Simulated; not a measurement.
Bk XLVI, configuration [Kr] 4d10 4f6. Calculated with a radial shooting solver on a logarithmic mesh with Libxc functionals: Dirac Kohn-Sham, XLYP, spin-unpolarised, spherical densities, finite nucleus; open shells fill j = l - 1/2 first; Fermi nuclear charge, rms radius 5.82 fm (estimated from 0.836 A^(1/3) + 0.57 fm).

Unscreened Slater integrals over Kohn-Sham orbitals (hartree). Large and small components are both included. Empty in this configuration: 4f7/2.

\begin{tabular}{lr}
integral & value \\ \hline
F0(4f5/2,4f5/2) & 3.1923 \\
F2(4f5/2,4f5/2) & 1.7017 \\
F4(4f5/2,4f5/2) & 1.1135 \\
F0(4f5/2,4d5/2) & 3.0064 \\
F2(4f5/2,4d5/2) & 1.4846 \\
F4(4f5/2,4d5/2) & 0.95944 \\
G1(4f5/2,4d5/2) & 1.4802 \\
G3(4f5/2,4d5/2) & 1.0282 \\
G5(4f5/2,4d5/2) & 0.75751 \\
F0(4f5/2,4d3/2) & 3.0549 \\
F2(4f5/2,4d3/2) & 1.5189 \\
G1(4f5/2,4d3/2) & 1.5669 \\
G3(4f5/2,4d3/2) & 1.0788 \\
F0(4f5/2,4p3/2) & 2.9930 \\
F2(4f5/2,4p3/2) & 1.4875 \\
G2(4f5/2,4p3/2) & 1.1359 \\
G4(4f5/2,4p3/2) & 0.84083 \\
F0(4f5/2,4f7/2) & 3.1706 \\
F2(4f5/2,4f7/2) & 1.6934 \\
F4(4f5/2,4f7/2) & 1.1088 \\
G2(4f5/2,4f7/2) & 1.6721 \\
G4(4f5/2,4f7/2) & 1.0955 \\
G6(4f5/2,4f7/2) & 0.80297 \\
F0(4d5/2,4d5/2) & 2.9015 \\
F2(4d5/2,4d5/2) & 1.4754 \\
F4(4d5/2,4d5/2) & 1.0028 \\
F0(4d5/2,4d3/2) & 2.9427 \\
F2(4d5/2,4d3/2) & 1.4910 \\
G2(4d5/2,4d3/2) & 1.4770 \\
G4(4d5/2,4d3/2) & 1.0044 \\
F0(4d5/2,4p3/2) & 2.8883 \\
F2(4d5/2,4p3/2) & 1.4732 \\
G1(4d5/2,4p3/2) & 1.8196 \\
G3(4d5/2,4p3/2) & 1.1671 \\
F0(4d5/2,4f7/2) & 2.9888 \\
F2(4d5/2,4f7/2) & 1.4857 \\
F4(4d5/2,4f7/2) & 0.96335 \\
G1(4d5/2,4f7/2) & 1.5003 \\
G3(4d5/2,4f7/2) & 1.0417 \\
G5(4d5/2,4f7/2) & 0.76738 \\
F0(4d3/2,4d3/2) & 2.9865 \\
F2(4d3/2,4d3/2) & 1.5112 \\
F0(4d3/2,4p3/2) & 2.9283 \\
F2(4d3/2,4p3/2) & 1.4851 \\
G1(4d3/2,4p3/2) & 1.8007 \\
G3(4d3/2,4p3/2) & 1.1600 \\
F0(4d3/2,4f7/2) & 3.0363 \\
F2(4d3/2,4f7/2) & 1.5188 \\
G3(4d3/2,4f7/2) & 1.0777 \\
G5(4d3/2,4f7/2) & 0.79072 \\
F0(4p3/2,4p3/2) & 2.8839 \\
F2(4p3/2,4p3/2) & 1.4936 \\
F0(4p3/2,4f7/2) & 2.9761 \\
F2(4p3/2,4f7/2) & 1.4894 \\
G2(4p3/2,4f7/2) & 1.1505 \\
G4(4p3/2,4f7/2) & 0.85072 \\
F0(4f7/2,4f7/2) & 3.1496 \\
F2(4f7/2,4f7/2) & 1.6858 \\
F4(4f7/2,4f7/2) & 1.1047 \\
F6(4f7/2,4f7/2) & 0.80984 \\
\end{tabular}

Timing: the run behind this took 0.12 s on one thread (processor not recorded).
